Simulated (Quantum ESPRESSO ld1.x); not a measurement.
Problem. These are the eigenvalues of the occupied orbitals of an atom or ion with whole-number occupations (hartree). Method: Dirac Kohn-Sham, PBEsol, spin-unpolarised, spherical densities, point nucleus; computed with ld1.x of Quantum ESPRESSO 7.5.

1s1/2: -5244.69
2s1/2: -1017.58
2p1/2: -983.428
2p3/2: -768.322
3s1/2: -268.657
3p1/2: -253.250
3p3/2: -202.598
3d3/2: -179.260
3d5/2: -169.546
4s1/2: -76.7260
4p1/2: -69.6437
4p3/2: -55.8768
4d3/2: -44.9498
4d5/2: -42.5096
4f5/2: -28.1124
4f7/2: -27.4337
5s1/2: -22.9063
5p1/2: -19.9832
5p3/2: -16.3575
5d3/2: -12.1060
5d5/2: -11.5539
6s1/2: -8.35242
6p1/2: -7.31983
5f5/2: -6.70416
5f7/2: -6.60175
6p3/2: -6.43927

Which element is it, and in what charge state? The configuration may be excited. Open shells, if any, are shared by 2j + 1.

Solution. Z = 100, fermium, charge +11: Fm11+ in [Hg] 5f7 6p2. The list shows which subshells hold electrons but not how many an open one holds; the 1s level, -5244.7 hartree, gives Z - s = 102.4 by -(Z - s)^2/2, which with screening and relativity narrows Z to a few neighbours, and the depths of the outer levels then fix element, charge and occupations together.

Run time: the run behind this took 0.97 s of wall time on one thread (processor not recorded).
